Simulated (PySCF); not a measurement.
Mean harmonic wavenumber (cm⁻¹) of eight silicon and germanium compounds: PBE-D3(BJ) beside PBE0-D3(BJ), computed with PySCF for isolated molecules in the bases named; differences from unrounded values. The eight are the first of their class met in an unordered collection, after screening for sound electronic states; none was chosen by its value. Each level has its own optimised geometry.

| molecule | basis | PBE0-D3(BJ) | PBE-D3(BJ) | difference |
|---|---|---|---|---|
| CH6ClFSi2, SMILES F[Si@H](Cl)C[SiH3] | def2-SVP | 1073 | [?] | [?] |
| Si(H)(F)2(Et) (C₂H₆F₂Si), SMILES CC[SiH](F)F | def2-SVP | 1310 | 1268 | -42 |
| Si(Cl)2(SiH3)2 (Cl2H6Si3), SMILES [SiH3][Si]([SiH3])(Cl)Cl | def2-SVP | 877 | 848 | -29 |
| C₂H₇FSi₃, SMILES C([SiH2][SiH3])#C[SiH2]F | def2-SVP | 964 | [?] | [?] |
| Si(H)(Et)(OH)2 (C2H8O2Si), SMILES CC[SiH](O)O | def2-SVP | 1365 | 1321 | -44 |
| Si(CCH)(Cl)2(Me) (C3H4Cl2Si), SMILES C#C[Si](C)(Cl)Cl | def2-SVP | 1103 | 1067 | -36 |
| CH4ClFOSi2, SMILES O=C([SiH2]F)[SiH2]Cl | def2-SVP | 873 | [?] | [?] |
| C2H10FNSi2, SMILES C([SiH2][Si@H](F)N)C | def2-SVP | 1267 | 1227 | -40 |

Fill in the missing entries. (An estimate is asked for; the answer gives what the named calculation found.)


- C₂H₇FSi₃, SMILES C([SiH2][SiH3])#C[SiH2]F, PBE-D3(BJ): 931
- C₂H₇FSi₃, SMILES C([SiH2][SiH3])#C[SiH2]F, difference: -33
- CH4ClFOSi2, SMILES O=C([SiH2]F)[SiH2]Cl, PBE-D3(BJ): 836
- CH4ClFOSi2, SMILES O=C([SiH2]F)[SiH2]Cl, difference: -37
- CH6ClFSi2, SMILES F[Si@H](Cl)C[SiH3], PBE-D3(BJ): 1038
- CH6ClFSi2, SMILES F[Si@H](Cl)C[SiH3], difference: -34

PBE-D3(BJ) lies below PBE0-D3(BJ) in 8 and above it in 0 of the eight; the mean signed difference is -37 and the largest -44 cm⁻¹.
